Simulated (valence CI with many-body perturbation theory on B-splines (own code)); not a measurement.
The numbers below are computed, except where a source is named.
Run record, Cm XCII

Method: relativistic CI+MBPT: three valence electrons over a frozen Dirac-Fock core [He], a basis of 11 s, 11 p, 9 d, 7 f, 5 g, 2 h, 1 i functions for each j, with the one-electron correlation potential Σ1 (screened to all orders), the two-electron term Σ2, the three-electron term Σ3, Breit, model QED; selected single and double excitations, second order for the rest (own B-spline code, finite nucleus).

Command, and the settings that its task file holds:

```sh
python run_cv.py task.json out
```

```
atom Cm  Z=96  mass_number=247  rms_radius_fm=5.8153
core [He]
valence 2s2 2p1
avg = 1
basis = L
breit = 1
cap = 40000
capref = 1200
cscale = 1
de = 0.0
dress = 0
eps = 2e-08
h = 0.27
hh = 1
l2 = 3
lcore = 6
maxit = 60
n2 = 5
natural = 1
nlev = 60
nno = [7, 7, 6, 5, 4, 2, 1]
nroot = 26
nsp = [4, 4, 3, 2, 1, 0, 0]
pt2 = 1
qed = 1
rpa = 1
s1 = 1
s2 = 1
s3 = 1
screen = 1
tol = 2e-05
```

(1) Roughly how long does this run take on one core of Arm Neoverse V1, and how much memory?

Log. The first blocks belong to the next ion, which gives the ionisation energy. Fields: 2J, parity (1 odd), roots, reference size, generating configurations, candidates as configurations/state functions, variational space P, stored matrix elements, Davidson steps; e2 is the range of second-order energies in hartree. The first line gives the box (bohr), its intervals, the orbitals and the steps of their self-consistent field. Window is the range of levels sought, series limit the energy at which the first omitted orbital would enter, core excitation an estimate of the first excitation out of the core, left out the lowest levels not solved, and shifts from estimates the range by which levels moved from their first estimate, all in cm⁻¹.

```
rmax 0.9 intervals 52 orbitals 81 references ['2s2 2p', '2s 2p2', '2p3'] scf 2 t 0.4
2J=0 par=0 roots 2 ref 18 generators 2 cand 364/364 P 357/357 nnz 0 it 0
2J=0 par=0 roots 2 ref 18 generators 2 cand 25/25 P 368/368 nnz 0 it 0
   second order: generators 3 cand 14/14 e2 -0.00000 -0.00000
2J=0 par=1 roots 2 ref 16 generators 2 cand 314/314 P 305/305 nnz 0 it 0
2J=0 par=1 roots 2 ref 16 generators 2 cand 25/25 P 315/315 nnz 0 it 0
   second order: generators 3 cand 15/15 e2 -0.00000 -0.00000
2J=2 par=1 roots 2 ref 41 generators 2 cand 828/828 P 753/753 nnz 0 it 0
2J=2 par=1 roots 2 ref 41 generators 2 cand 116/116 P 808/808 nnz 0 it 0
   second order: generators 2 cand 61/61 e2 -0.00000 -0.00000
reference levels 513, estimated 426, window 218287558 1/cm; series limit 245300971, core excitation 857470648
2J=1 par=1 roots 20 ref 48 generators 17 cand 8751/12893 P 5389/8000 nnz 5.4e+06 it 5
2J=1 par=1 roots 20 ref 48 generators 19 cand 5571/8091 P 7703/11684 nnz 1.1e+07 it 5
   second order: generators 25 cand 5476/7788 e2 -0.00001 -0.00000
2J=1 par=0 roots 21 ref 50 generators 18 cand 8678/12786 P 5327/8000 nnz 5.4e+06 it 5
2J=1 par=0 roots 21 ref 50 generators 21 cand 6218/8896 P 7814/11968 nnz 1.1e+07 it 5
   second order: generators 27 cand 4569/6275 e2 -0.00001 -0.00000
2J=3 par=1 roots 26 ref 72 generators 19 cand 12723/26728 P 4029/8000 nnz 6.2e+06 it 5
2J=3 par=1 roots 26 ref 72 generators 22 cand 10619/22440 P 9034/19510 nnz 3.1e+07 it 6
   second order: generators 24 cand 5614/10930 e2 -0.00002 -0.00000
2J=3 par=0 roots 24 ref 70 generators 16 cand 12720/26705 P 3974/8000 nnz 6.2e+06 it 5
2J=3 par=0 roots 24 ref 70 generators 19 cand 10640/22415 P 9043/19578 nnz 3.1e+07 it 7
   second order: generators 22 cand 5571/10837 e2 -0.00002 -0.00000
2J=5 par=0 roots 19 ref 66 generators 15 cand 14260/36128 P 3695/7996 nnz 6.3e+06 it 5
2J=5 par=0 roots 19 ref 66 generators 17 cand 12408/31837 P 8848/21999 nnz 4e+07 it 8
   second order: generators 20 cand 7255/17834 e2 -0.00002 -0.00000
2J=5 par=1 roots 17 ref 62 generators 12 cand 13054/32230 P 3684/7997 nnz 6.4e+06 it 5
2J=5 par=1 roots 17 ref 62 generators 14 cand 11218/27933 P 8264/20163 nnz 3.5e+07 it 7
   second order: generators 16 cand 6638/15767 e2 -0.00002 -0.00000
2J=7 par=1 roots 8 ref 43 generators 7 cand 9877/27053 P 3460/7995 nnz 6.9e+06 it 4
2J=7 par=1 roots 8 ref 43 generators 8 cand 7765/21830 P 5723/14494 nnz 2.2e+07 it 4
   second order: generators 10 cand 5502/15331 e2 -0.00002 -0.00000
2J=7 par=0 roots 8 ref 41 generators 7 cand 11231/31808 P 3302/8000 nnz 6.6e+06 it 5
2J=7 par=0 roots 8 ref 41 generators 9 cand 9174/26366 P 6105/16401 nnz 2.6e+07 it 5
   second order: generators 10 cand 6371/17965 e2 -0.00002 -0.00000
2J=9 par=1 roots 2 ref 20 generators 2 cand 5481/14981 P 2149/5043 nnz 3.2e+06 it 4
2J=9 par=1 roots 2 ref 20 generators 2 cand 4554/12458 P 2608/6364 nnz 5.2e+06 it 4
   second order: generators 2 cand 4095/11137 e2 -0.00002 -0.00000
2J=9 par=0 roots 3 ref 23 generators 4 cand 6773/19551 P 2999/7629 nnz 7.5e+06 it 4
2J=9 par=0 roots 3 ref 23 generators 5 cand 5038/14445 P 3660/9496 nnz 1.1e+07 it 4
   second order: generators 7 cand 4377/12578 e2 -0.00002 -0.00000
left out: unestimated 267621457, estimated 244868452, shifts from estimates -28 to 34
operators 0.2
```

The Davidson iterations converged.

The last digits are not significant, and no measured levels were compared; by estimate large intervals hold to a few tenths of a per cent, small ones and those within an open d or f shell to about a per cent.

* Valence energy: -3958.101 hartree
* Ionisation energy: 35201 eV (NIST: 35200 ± 300 eV (theoretical))
* Reference configurations for the orbitals: 2s2 2p, 2s 2p2, 2p3
* Radial orbitals: 81
* Box radius: 0.9162 bohr
* Largest variational space: 21999
* Lowest levels: (2s^2 2p1/2) J=1/2 0, (2s 2p1/2^2) J=1/2 439, (2s^2 2p3/2) J=3/2 5048, (2s 2p1/2 2p3/2) J=3/2 [a] 5359, (2s 2p1/2 2p3/2) J=5/2 5402, (2s 2p1/2 2p3/2) J=3/2 [b] 5515, (2s 2p1/2 2p3/2) J=1/2 5516, (2p1/2^2 2p3/2) J=3/2 5961, (2s 2p3/2^2) J=5/2 10427, (2s 2p3/2^2) J=1/2 10587, (2s 2p3/2^2) J=3/2 10588, (2p1/2 2p3/2^2) J=3/2 10934, (2p1/2 2p3/2^2) J=5/2 10953, (2p1/2 2p3/2^2) J=1/2 11042 eV

Levels are named by their leading jj configuration (3d3/2^4 stands for four electrons in 3d with j = 3/2), which in mixed levels can hold well under half, so a name can repeat and another be missing. Letters in brackets count levels of one name in rising energy.

## Answers

(1) 2.6 min on 1 thread of Arm Neoverse V1, with other jobs on the host, peak memory 0.79 GiB.
